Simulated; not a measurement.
Input and output for C₁₀HCo₃O₉ (relaxed from a model of Co3(CO)9(mu3-CH), whose bonding it doesn't keep).

```yaml
crystal:
  periodic: [false, false, false]
  atoms:
    - {symbol: C, position_ang: [0.851452, -0.558440, 0.747576]}
    - {symbol: H, position_ang: [1.595291, -1.047264, 1.400831]}
    - {symbol: Co, position_ang: [0.937044, 1.034793, -0.289405]}
    - {symbol: C, position_ang: [2.595424, 1.389477, 0.197671]}
    - {symbol: O, position_ang: [3.682446, 1.622012, 0.517760]}
    - {symbol: C, position_ang: [0.483400, 2.381408, -1.398060]}
    - {symbol: O, position_ang: [0.212431, 3.252350, -2.106388]}
    - {symbol: C, position_ang: [1.278483, -0.136944, -1.815202]}
    - {symbol: O, position_ang: [1.920626, -0.189803, -2.792952]}
    - {symbol: Co, position_ang: [-0.046509, -1.167961, -0.815691]}
    - {symbol: C, position_ang: [-1.555807, -1.547536, 0.364717]}
    - {symbol: O, position_ang: [-2.399934, -2.341736, 0.531666]}
    - {symbol: C, position_ang: [0.752028, -2.741385, -0.796592]}
    - {symbol: O, position_ang: [1.275958, -3.772620, -0.784507]}
    - {symbol: C, position_ang: [-1.130804, -1.213747, -2.254550]}
    - {symbol: O, position_ang: [-1.820454, -1.260386, -3.179714]}
    - {symbol: Co, position_ang: [-0.885601, 0.129428, 1.109681]}
    - {symbol: C, position_ang: [-0.819714, -0.305620, 2.818388]}
    - {symbol: O, position_ang: [-0.776552, -0.591407, 3.938464]}
    - {symbol: C, position_ang: [-0.031286, 1.885339, 1.178902]}
    - {symbol: O, position_ang: [-0.077984, 2.894023, 1.771743]}
    - {symbol: C, position_ang: [-2.500427, 0.898530, 0.888989]}
    - {symbol: O, position_ang: [-3.539511, 1.387477, 0.766695]}
basis:
  gaussian: {orbitals: STO-3G, point_charges: [{charge: 0.50, position_ang: [7.361, 0.568, -0.223]}]}
hamiltonian: {xc: {name: revPBE}}
scf: {omitted_lower_state_checks: [starts]}
```

```sh
$ dft run in.yaml --threads 2 --pin off --events-out ev --progress --plain --max-ram 32768MiB --backend cuda --devices 0, --max-vram 18GiB
```

Output, abridged:

```
Functional definition: revPBE
1882 factors; integrals over basis functions are off by at most 4.3e-4 eV
mean field evaluation 1: about -138843.8054 eV, gradient 4.9e2 eV
mean field evaluation 2: about -135575.8384 eV, gradient 7.9e2 eV
mean field evaluation 4: about -138269.9767 eV, gradient 5.5e2 eV
mean field evaluation 8: about -139018.6362 eV, gradient 3.6e2 eV
mean field evaluation 16: about -140057.4495 eV, gradient 2.8e1 eV
mean field -140059.99774812 eV, -5147.1099811674 hartree, gradient 2.4e-5 eV, S^2 0.000000; 0 other end points of the search recorded, 0 dependent functions left out
reference -140059.99778543 eV, -5147.1099825383 hartree; 107, 107 occupied and 43, 43 virtual orbitals, 1882 factors
Total energy: -140059.99778543 eV, -5147.1099825383 hartree
Checks for a lower state left out: starts
```

Hardware: 2 threads of AMD EPYC 7R13 on a shared host and a share (18 GiB) of an NVIDIA H100 80GB HBM3. Wall time 3.2 s, peak host memory 0.83 GiB.

The restricted singlet is unstable towards broken spin symmetry in Hartree–Fock (as tested in another run); at RKS revPBE/STO-3G this wasn't settled.
